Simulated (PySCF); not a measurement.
A side-by-side comparison of computed properties.

First species: CH7NOSi.
Numbering: `[NH2:1][CH2:2][SiH2:3][OH:4]` (hydrogens: H5, H6 on N1; H7, H8 on C2; H9, H10 on Si3; H11 on O4)

Cartesian coordinates in Å at the PBE0-D3(BJ)/def2-SVP level; atoms count from 1:
```xyz
11
CH7NOSi angstrom
N     -1.051    0.914   -0.067
C     -0.706   -0.508   -0.110
Si     1.193   -0.589   -0.022
O      1.646    0.780   -0.852
H     -1.018    1.266    0.889
H     -1.998    1.082   -0.401
H     -1.227   -1.145    0.630
H     -0.984   -0.899   -1.104
H      1.736   -1.822   -0.665
H      1.657   -0.565    1.403
H      0.841    1.334   -0.883
```

Second species: 1,2-benzisothiazole, C7H5NS.
Geometry (PBE0-D3(BJ)/def2-SVP, Å), atoms numbered from 1 in this order:
```
atom  x, y, z in Å
C1    -1.718   -0.983    0.053
C2    -1.969    0.393   -0.112
C3    -0.934    1.314   -0.170
C4     0.378    0.836   -0.060
S5     1.889    1.684   -0.092
N6     2.817    0.305    0.106
C7     2.065   -0.751    0.193
C8     0.644   -0.543    0.107
C9    -0.422   -1.456    0.163
H10   -2.558   -1.680    0.095
H11   -3.001    0.743   -0.195
H12   -1.139    2.379   -0.298
H13    2.538   -1.730    0.324
H14   -0.224   -2.523    0.291
```

Levels: PBE0/def2-SVPD for dipole moment, HOMO energy, LUMO energy, HOMO–LUMO gap, static isotropic polarisability and electronic spatial extent ⟨r²⟩ about the centre of nuclear charge; TDDFT PBE0/def2-SVPD for lowest singlet excitation; TDA PBE0/def2-SVPD for lowest triplet excitation (Tamm–Dancoff); ΔSCF PBE0/def2-SVPD for vertical ionisation energy; PBE0-D3(BJ)/def2-SVP for rotational constant A and rotational constant C. Geometries: PBE0-D3(BJ)/def2-SVP. Each structure is a single optimised conformer of the isolated species, non-relativistic unless stated; the electronic structure was computed with PySCF and density fitting.

The conformers computed, where there is a choice (atom-mapped SMILES and torsion angles):
- `[NH2:1][CH2:2][SiH2:3][OH:4]`: N1–C2–Si3–O4 -34°, H–N1–C2–Si3 -80°, H–N1–C2–Si3 162°, H–O4–Si3–C2 17°

Q: Which of the two has the higher LUMO energy, and by how much?

A: The first: 0.23 eV against -1.47 eV, a difference of 1.70 eV.

Q: Which of the two has the higher T1 energy, and by how much?

A: The first: 5.97 eV against 3.35 eV, a difference of 2.62 eV.

Q: Which of the two has the higher HOMO–LUMO gap, and by how much?

A: The first: 7.72 eV against 5.34 eV, a difference of 2.38 eV.

Q: Which has the higher dipole moment?

A: The first: 3.39 D against 2.82 D, a difference of 0.57 D.

Q: Which of the two has the higher S1 energy, and by how much?

A: The first: 6.28 eV against 4.52 eV, a difference of 1.76 eV.

Q: Which has the higher rotational constant A?

A: The first: 9.278 GHz against 3.282 GHz, a difference of 5.996 GHz.

Q: Which has the higher rotational constant C?

A: The first: 3.311 GHz against 0.933 GHz, a difference of 2.378 GHz.

Q: Which of the two has the higher HOMO energy, and by how much?

A: The second: -6.81 eV against -7.49 eV, a difference of 0.68 eV.

On the first: The ΔSCF ionisation energy exceeds −ε(HOMO) by 2.21 eV with PBE0.

On the second: No computed singlet falls in the visible range (750 to 380 nm, 1.65 to 3.26 eV); S1 lies 1.26 eV above its blue end. S1 lies 0.82 eV below the HOMO–LUMO gap; its leading configuration is HOMO→LUMO, weight 0.89.

Wall time of the runs with 11 to 14 atoms in the input: PBE0-D3(BJ)/def2-SVP geometry optimisation (2 runs), 26 to 34 s each; TDDFT PBE0/def2-SVPD (2 runs), 58 s to 1.7 min each. They ran on one thread (processor not recorded). This isn't a like-for-like benchmark.
